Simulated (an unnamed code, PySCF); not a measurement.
Stretching the Al1–H4 bond in Al2Br2H4 (SMILES [AlH2][Br].[AlH2][Br]) (multiplicity 1 held, fragments rigid). Energies count from the point at 1.566 Å.
Geometry at that point (charge 0, multiplicity 1):
| atom | x (Å) | y (Å) | z (Å) |
|---|---|---|---|
| Al | 1.7122 | 0.0132 | -0.0090 |
| Al | -1.7122 | -0.0133 | -0.0124 |
| Br | -0.0139 | 1.7980 | -0.0054 |
| H | 2.4186 | 0.0267 | 1.3889 |
| H | 2.3937 | 0.0103 | -1.4194 |
| Br | 0.0139 | -1.7979 | 0.0153 |
| H | -2.4214 | -0.0107 | 1.3842 |
| H | -2.3908 | -0.0267 | -1.4241 |

Restricted levels (R-, RO-) in cc, def2 and unpolarised 6-31G sets keep to the state of the molecule at rest. U- levels take the lowest unrestricted solution at each point, which mixes spins at long bonds. Levels need not reach the same state.

Rows in LANL2DZ carry no dispersion term and start afresh at each structure. LANL2DZ brings its own core potentials from Na on.

Programs: unnamed code (Gaussian orbitals); PySCF for LANL2DZ rows. Each number belongs to the level named beside it.

Energies in kcal/mol.

| R (Å) | R-PBE/def2-TZVPP | U-PBE/def2-TZVPP | R-r2SCAN/def2-TZVPP | R-B3LYP/LANL2DZ | R-wB97X-V/def2-TZVPP |
|---|---|---|---|---|---|
| 1.253 | 26.7 | 26.7 | 25.8 | 27.3 | 25.8 |
| 1.410 | 5.7 | 5.7 | 5.2 | 6.0 | 5.2 |
| 1.566 | 0.0 | 0.0 | 0.0 | 0.0 | 0.0 |
| 1.723 | 2.4 | 2.4 | 3.0 | 2.4 | 3.2 |
| 1.880 | 9.1 | 9.1 | 10.3 | 9.4 | 10.9 |
| 2.115 | 22.4 | 22.4 | 24.6 | 23.6 | 26.0 |
| 2.349 | 36.5 | 36.5 | 39.7 | 38.8 | 42.3 |
| 2.741 | 57.7 | 57.7 | 62.4 | 62.2 | 67.7 |
| 3.133 | 74.3 | 72.5 | 80.2 | 81.1 | 89.1 |
| 3.602 | 88.5 | 79.7 | 95.7 | 97.9 | 109.5 |
| 4.229 | 100.0 | 82.1 | 108.5 | 112.6 | 129.3 |
| 5.012 | 107.3 | 82.5 | 116.7 | 122.7 | 145.8 |

Doubts at one or more of the structures used: a restricted determinant that unrestricted orbitals would lower (R-PBE/def2-TZVPP, R-r2SCAN/def2-TZVPP, R-wB97X-V/def2-TZVPP); a spin-contaminated determinant (U-PBE/def2-TZVPP).

The unnamed code is a program for electronic structure.
